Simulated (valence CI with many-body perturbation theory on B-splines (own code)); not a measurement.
Which ion has this spectrum?

A relativistic CI+MBPT calculation for an atom or ion with 24 electrons gives these levels (eV):

| J | Parity | E | g |
| --- | --- | --- | --- |
| 4 | even | 0.00 | 1.21 |
| 2 | even | 10.70 | 1.22 |
| 0 | even | 36.41 |  |
| 3 | even | 160.36 | 1.30 |
| 4 | even | 160.53 | 1.18 |
| 1 | even | 167.01 | 1.21 |
| 6 | even | 169.27 | 1.09 |
| 5 | even | 169.88 | 1.12 |
| 2 | even | 179.96 | 1.00 |
| 3 | even | 181.78 | 1.06 |
| 0 | even | 192.53 |  |
| 4 | even | 199.84 | 1.04 |
| 1 | even | 201.84 | 1.27 |
| 2 | even | 202.43 | 1.11 |

The energies are calculated, and their last digits are not significant.

Which is it?
A. Fr63+
B. Ac65+
C. Pa67+
D. Rn62+

B. Ac65+, ground level (3d3/2^4 3d5/2^2) J=4.

Time and hardware: the calculation behind this took 3.3 min of wall time on one thread of Intel Xeon at 2.3 GHz. The host was shared, so the time is rough.
